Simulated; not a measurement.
All-electron atom: the radon ion Rn4+ in [Xe] 4f14 5d9.5 6s2 6p2.5 (fractional occupations, a model configuration). Method: scalar-relativistic Kohn-Sham, exchange-only PBE, spin-unpolarised, spherical densities, finite nucleus; Fermi nuclear charge, rms radius 5.6915 fm; computed with a radial shooting solver on a logarithmic mesh with Libxc functionals.

Normalised radial functions P(r) = r R(r), r in bohr:

```
   r/bohr * 4d, o 6s, + 6p (the largest magnitude, 1.76, reaches the edge; | marks zero, & curves that meet)
 0.002206                             &o
 0.002568                             &o
 0.002966                             &o
 0.003453                             & o
 0.003987                             & o
 0.004642                             & o
 0.005361                             & o
 0.006241                             & o
 0.007208                             *+o
 0.008391                             *+o
  0.00969                             *&
  0.01128                             *&
  0.01303                             |&
  0.01517                             o&
  0.01752                             o*+
  0.02039                            o| &
  0.02355                            o| &
  0.02742                           o | +*
  0.03166                           o | + *
  0.03686                          o  | +  *
  0.04257                          o  | +    *
  0.04956                           o |+       *
  0.05723                           o |+         *
  0.06663                             &            *
  0.07695                            +|o             *
  0.08958                           + | o             *
   0.1035                          +  |  o            *
   0.1204                          +  |   o         *
   0.1391                          +  |  o       *
   0.1619                           + | o  *
    0.187                           *o+
   0.2177                  *       o  | +
   0.2514           *            o    |   +
   0.2927     *                  o    |   +
    0.338  *                      o   |   +
   0.3935  *                         o| +
   0.4545     *                      +|  o
   0.5291          *              +   |     o
    0.611               *       +     |       o
   0.7113                    * +      |      o
   0.8215                        &    |  o
   0.9564                           & |
    1.104                      o     *| +
    1.286                 o           *      +
    1.485               o             *         +
    1.729               o             *           +
    1.996                 o           *            +
    2.324                    o        *          +
    2.684                       o     *        +
    3.125                          o  *     +
    3.609                           o *   +
    4.201                            o* +
    4.852                             &+
    5.648                             &
    6.523                             &
```

4d: eigenvalue -565.43 eV, 1 radial node at r = 0.179 bohr, <r> = 0.399 bohr, 90 % of the charge inside 0.592 bohr. 6s: eigenvalue -62.019 eV, 5 radial nodes at r = 0.0173, 0.0702, 0.180, 0.402, 0.900 bohr, <r> = 1.73 bohr, 90 % of the charge inside 2.45 bohr. 6p: eigenvalue -44.633 eV, 4 radial nodes at r = 0.0650, 0.186, 0.435, 1.03 bohr, <r> = 2.08 bohr, 90 % of the charge inside 2.97 bohr.

Time and hardware: the calculation behind this took 0.2 s (wall time) on one thread (processor not recorded).
